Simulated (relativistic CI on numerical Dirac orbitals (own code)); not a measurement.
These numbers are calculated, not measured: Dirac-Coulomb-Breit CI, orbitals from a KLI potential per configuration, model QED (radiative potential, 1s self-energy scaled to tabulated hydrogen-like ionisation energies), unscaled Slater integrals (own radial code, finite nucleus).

The strongest absorption lines from the ground level of an ion, among the configurations computed and to levels below about 2680 eV (vacuum wavelength in Å, gf): 6.7407 (0.86), 16.218 (0.85), 16.420 (1.2), 16.547 (0.35), 17.275 (0.0031), 17.546 (0.0089), 18.088 (0.0052), 29.447 (0.018).

(1) Which ion is it?
A. Rf LXXXIV
B. Rn LXVI
C. Cf LXXVIII
D. Ds XC

Results:

(1) C. Cf LXXVIII has 21 electrons and the ground level 3s2.3p6.3d3 2D_3/2; the strongest line goes to 3s2.3p5.3d4 2F°_5/2. The pattern of lines fixes the number of electrons, and along that sequence the line energies rise steadily with the charge (about as its square where n changes within one kind of shell, about linearly where n is kept but much faster in heavy ions where fine structure, which grows about as Z⁴, sets the gap, and irregularly where shells cross), which fixes Z. Configurations outside the model, such as inner-shell arrays, can give stronger lines. At this charge energies of transitions that change n are usually good to better than 1 %, and those within a shell (Δn = 0) to a few per cent.

LS names give the leading component of a level, which can be under half, so a name can repeat, a term be missing and a line seem to break the LS rules.

The run behind this took 1.2 s of wall time on one thread of Intel Xeon Platinum 8375C (Ice Lake). The host was shared with other jobs, which can slow a run.
